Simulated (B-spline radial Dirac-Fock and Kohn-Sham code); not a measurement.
**X-ray scattering factor of Pt⁴¹⁺**

System: the Pt⁴¹⁺ ion, configuration [Kr] 4d1.

Model: relativistic Hartree-Fock (Dirac-Fock) wave functions, averaged over the configuration. Program: a radial atomic solver. f₀ is the Fourier transform of the spherical electron density, S the Waller-Hartree incoherent function, and s = sin θ/λ.

```csv
s (Å⁻¹),f₀,S
0,37.000,0.000
0.06,36.942,0.056
0.07,36.921,0.076
0.09,36.870,0.125
0.11,36.806,0.186
0.14,36.687,0.300
0.17,36.540,0.439
0.22,36.235,0.725
0.27,35.859,1.075
0.33,35.319,1.567
0.41,34.464,2.328
0.51,33.210,3.404
0.64,31.353,4.921
0.79,29.031,6.720
0.99,25.898,9.045
1.23,22.445,11.610
1.52,19.015,14.328
1.89,15.752,17.173
2.35,12.749,19.946
2.92,9.808,22.750
3.63,7.184,25.603
4.52,5.452,28.315
5.61,4.490,30.637
```

f₀ starts at the number of electrons, 37, and has fallen to half at s ≈ 1.58 Å⁻¹. The sum of ⟨r²⟩ over the electrons is 2.186 bohr².

Values without a named source are computed, but for edge energies of neutral atoms, which are taken from tables.
